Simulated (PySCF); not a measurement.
## Steps of a relaxation of [Er(Cp)]2+

[Er(Cp)]2+ (singlet in the valence; each metal's 4f electrons, 11 of them, lie in its core potential, out of spins and levels). PySCF 2.14.0, RKS PBE0, Er lcecp-1-SVP with ECP57, C def2-SVP, H def2-SVP; non-relativistic Hamiltonian with scalar-relativistic core potentials where named; density fitting; no spin-orbit coupling. Origin of the start: template. Columns: position (Å) and force (eV/Å). Energies are counted from the last step; some of the 6 steps are shown. Forces carry noise of the integration grid, about 0.01 to 0.03 eV/Å.

Run from Python with OMP_NUM_THREADS=2. Where DIIS fails, smearing, a level shift and second-order steps follow.
It took 55 s on 2 threads of Intel(R) Xeon(R) Platinum 8259CL CPU @ 2.50GHz (Skylake/Cascade Lake) (shared host), from the converged density of the start.

```xyz
11
step 0  E = 0.057 eV
Er    0.0000    0.0000   -0.6308     0.00    0.00    1.37
C     1.2100    0.0000    1.6053    -0.07    0.00   -0.29
C     0.3739    1.1508    1.6053    -0.03   -0.07   -0.29
C    -0.9789    0.7112    1.6053     0.06   -0.04   -0.29
C    -0.9789   -0.7112    1.6053     0.06    0.04   -0.29
C     0.3739   -1.1508    1.6053    -0.03    0.07   -0.29
H     2.3000    0.0000    1.6553     0.15    0.00    0.02
H     0.7107    2.1874    1.6553     0.05    0.14    0.02
H    -1.8607    1.3519    1.6553    -0.12    0.09    0.02
H    -1.8607   -1.3519    1.6553    -0.12   -0.09    0.02
H     0.7107   -2.1874    1.6553     0.05   -0.14    0.02
```

```xyz
11
step 2  E = 0.004 eV
Er    0.0000    0.0000   -0.5733     0.00    0.00    0.15
C     1.2131    0.0000    1.5945    -0.02    0.00    0.02
C     0.3749    1.1538    1.5945    -0.01   -0.02    0.02
C    -0.9815    0.7131    1.5945     0.02   -0.01    0.02
C    -0.9815   -0.7131    1.5945     0.02    0.01    0.02
C     0.3749   -1.1538    1.5945    -0.01    0.02    0.02
H     2.3101    0.0000    1.6547    -0.10    0.00   -0.05
H     0.7139    2.1970    1.6547    -0.03   -0.10   -0.05
H    -1.8689    1.3578    1.6547     0.08   -0.06   -0.05
H    -1.8689   -1.3578    1.6547     0.08    0.06   -0.05
H     0.7138   -2.1970    1.6547    -0.03    0.10   -0.05
```

```xyz
11
step 3  E = 0.001 eV
Er    0.0000    0.0000   -0.5642     0.00    0.00    0.02
C     1.2121    0.0000    1.5970     0.00    0.00    0.03
C     0.3746    1.1528    1.5970    -0.01   -0.01    0.03
C    -0.9806    0.7125    1.5970     0.01   -0.01    0.02
C    -0.9806   -0.7125    1.5970     0.01    0.01    0.02
C     0.3745   -1.1528    1.5970    -0.01    0.01    0.03
H     2.3078    0.0000    1.6504    -0.05    0.00   -0.03
H     0.7132    2.1949    1.6504    -0.01   -0.04   -0.03
H    -1.8671    1.3565    1.6504     0.04   -0.03   -0.03
H    -1.8671   -1.3565    1.6504     0.04    0.03   -0.03
H     0.7131   -2.1949    1.6504    -0.01    0.04   -0.03
```

**Question.** Where does the relaxation end?

**Answer.** It converges at step 5 in C5v:
```xyz
11
step 5  E = 0
Er    0.0000    0.0000   -0.5569
C     1.2112    0.0000    1.6019
C     0.3743    1.1519    1.6019
C    -0.9799    0.7119    1.6019
C    -0.9799   -0.7119    1.6019
C     0.3743   -1.1519    1.6019
H     2.3060    0.0000    1.6440
H     0.7126    2.1932    1.6440
H    -1.8656    1.3555    1.6440
H    -1.8656   -1.3555    1.6440
H     0.7126   -2.1932    1.6440
```

**Question.** How did the contacts change?

**Answer.** 
| contact | start (Å) | end (Å) |
| --- | --- | --- |
| Er1–C4 (Cp) | 2.542 | 2.475 |
| Er1–C6 (Cp) | 2.542 | 2.475 |


An lcecp potential fixes the number of 4f electrons, so in runs with it no electron can move into or out of that shell.
